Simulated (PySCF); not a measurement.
CoO, quartet, at a GFN2-xTB geometry (such geometries of metal compounds can be far from the true shape).

Input for PySCF:
```python
from pyscf import gto, scf, dft, solvent

mol = gto.M(
    atom='''
Co   -0.000000   -0.000000   -0.352241
O     0.000000    0.000000    1.188813
''',
    basis='def2-tzvp',
    charge=0,
    spin=3,
    verbose=4,
)

mf = dft.UKS(mol)
mf.xc = 'b3lyp'
mf = mf.PCM()
mf.with_solvent.method = 'IEF-PCM'
mf.with_solvent.eps = 19.264
mf.with_solvent.vdw_scale = 1.4
mf.kernel()
```

Question: What total energy does B3LYP/def2-TZVP, IEF-PCM(2-propanol) (PySCF) give?

Answer: -1458.001354 Ha

Question: Estimate the dipole moment that B3LYP/def2-TZVP, IEF-PCM(2-propanol) returns for this input.

Answer: 5.85 D

Question: Give the HOMO energy at the level B3LYP/def2-TZVP, IEF-PCM(2-propanol).

Answer: -5.97 eV

These values belong to the state on which the SCF converged, which isn't shown to be the lowest.

Question: Roughly what does it cost on one core?

Answer: around 17 core-seconds (rough).
